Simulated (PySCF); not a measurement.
# Correlation energy of Pu⁷⁰⁺ (plutonium, charge +70)

[Ar] 3d6, high-spin 5D determinant. Computed with PySCF 2.14 in an uncontracted even-tempered set (17 s from 23 bohr⁻², ratio 2.5; 13 p from 30 bohr⁻², ratio 2.5; 7 d from 30 bohr⁻², ratio 2.5; 4 f from 110 bohr⁻², ratio 2.7; 3 g from 170 bohr⁻², ratio 2.7), with the spin-free X2C one-electron Hamiltonian (Gaussian nucleus). Frozen: [Ne]; 14 electrons correlated; the 27 highest virtual orbitals of each spin left out.

```tsv
level	correlation energy (mhartree)
CCSD	-569.90
(T)	-0.31
CCSD(T)	-570.21
```

Diagnostics: T1 = 6.8e-05, D1 = 0.0002, largest double amplitude 0.012.

Problem. Is a single reference adequate?

Solution. Yes, within this model without spin-orbit coupling: T1 lies below 0.03 and no double amplitude reaches 0.07.

At this charge the one-electron X2C treatment keeps the bare 1/r₁₂, with no two-electron picture change or Breit term. The effect here is smaller than on the frozen 1s shell; and a scalar Hamiltonian misses the large spin-orbit splitting of the p shells.

Spin-orbit coupling is strong in this species, so the high-spin LS determinant is a model state.

The PySCF run behind this took 3.2 min of wall time on one thread of Arm Neoverse V2. The host was shared with other jobs, which can slow a run. Work shared with other runs, such as the integrals, isn't counted.
